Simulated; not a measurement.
The numbers below are computed, except where a source is named.
Mn0.5+, 24.5 electrons, occupied as [Ar] 3d5.5 4s1 (fractional occupations, a model configuration).

Level of theory: scalar-relativistic Kohn-Sham, PBE, spin-unpolarised, spherical densities, finite nucleus; Fermi nuclear charge, rms radius 3.7057 fm (a radial shooting solver on a logarithmic mesh with Libxc functionals).

Energy parts (eV):
total: -31516.158
kinetic: 31863.725
electron-nucleus: -75197.366
Hartree: 13231.000
exchange-correlation: -1413.517

Orbitals (lengths in bohr, moments of r in powers of bohr; r(max) is where P^2 peaks):
| orbital | occ. | eigenvalue (eV) | r(max) | <1/r> | <r^2> |
|---|---|---|---|---|---|
| 1s | 2 | -6430.928 | 0.03987 | 24.93 | 0.004988 |
| 2s | 2 | -744.9390 | 0.2324 | 5.305 | 0.09221 |
| 2p | 6 | -631.2221 | 0.1883 | 5.203 | 0.07509 |
| 3s | 2 | -87.2596 | 0.7369 | 1.655 | 0.8431 |
| 3p | 6 | -56.0664 | 0.7535 | 1.514 | 0.9768 |
| 3d | 5.5 | -8.5910 | 0.7704 | 1.098 | 2.199 |
| 4s | 1 | -7.7213 | 2.498 | 0.4283 | 10.58 |

The highest occupied level is 4s at -7.721 eV. Summed over all electrons, <r^2> = 30.87 bohr^2, which gives a Langevin (diamagnetic) susceptibility term of -24.5 x 10^-6 cm^3/mol. The density falls to 0.001 e/bohr^3 at r = 4.15 bohr.

Cost: the run behind this needed 0.09 s on one thread (processor not recorded).
